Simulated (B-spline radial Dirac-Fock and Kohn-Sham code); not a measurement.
# Elastic scattering of 1.59 keV electrons by atomic seaborgium

Model: relativistic (Dirac) partial waves in the static field of the Dirac-Fock atom with Furness-McCarthy exchange, without polarisation or absorption potentials. Program: an atomic code on a B-spline grid.

The run's input, task.json:

```json
{"items": [{
  "Z": 106,
  "q": 0,
  "cfg": [[1, 0, 2], [2, 0, 2], [2, 1, 6], [3, 0, 2], [3, 1, 6], [3, 2, 10], [4, 0, 2], [4, 1, 6], [4, 2, 10], [4, 3, 14], [5, 0, 2], [5, 1, 6], [5, 2, 10], [5, 3, 14], [6, 0, 2], [6, 1, 6], [6, 2, 4], [7, 0, 2]],
  "A": 269,
  "rrms": 5.9666,
  "do": "elastic",
  "energies": [[1590.0, 0]],
  "theta": [5, 10, 15, 20, 25, 30, 35, 40, 45, 50, 55, 60, 65, 70, 75, 80, 85, 90, 95, 100, 105, 110, 115, 120, 125, 130, 135, 140, 145, 150, 155, 160, 165, 170, 175]
}]}
```

Launch: `python xray2_run.py task.json out`

```
θ (°)  dσ/dΩ (a₀²/sr)  Sherman function
    5            80.2             0.001
   10            15.4             0.000
   15            4.60            -0.009
   20            2.01            -0.022
   25            1.12            -0.018
   30           0.729             0.015
   35           0.526             0.065
   40           0.402             0.101
   45           0.305             0.099
   50           0.217             0.045
   55           0.143            -0.080
   60          0.0965            -0.263
   65          0.0857            -0.318
   70           0.106            -0.163
   75           0.139             0.002
   80           0.162             0.116
   85           0.155             0.207
   90           0.117             0.306
   95          0.0624             0.465
  100          0.0170             0.816
  105         0.00580            -0.832
  110          0.0392            -0.559
  115           0.107            -0.309
  120           0.182            -0.200
  125           0.230            -0.141
  130           0.227            -0.104
  135           0.171            -0.082
  140          0.0868            -0.075
  145          0.0183            -0.186
  150          0.0124            -0.373
  155           0.100            -0.086
  160           0.284            -0.046
  165           0.528            -0.028
  170           0.775            -0.017
  175           0.959            -0.008
```

The total elastic cross section is 9.75 a₀², the first transport cross section 1.97 a₀² and the second, weighted with (3/2) sin²θ, 1.96 a₀². The mean deflection is ⟨1 − cos θ⟩ = 0.202, and 8.4 % of the collisions scatter beyond 90°.

On this grid of angles the cross section has minima near 65°, 105°, 150°, from interference among the few low partial waves with large phase shifts.

Values without a named source are computed, but for edge energies of neutral atoms, which are taken from tables.
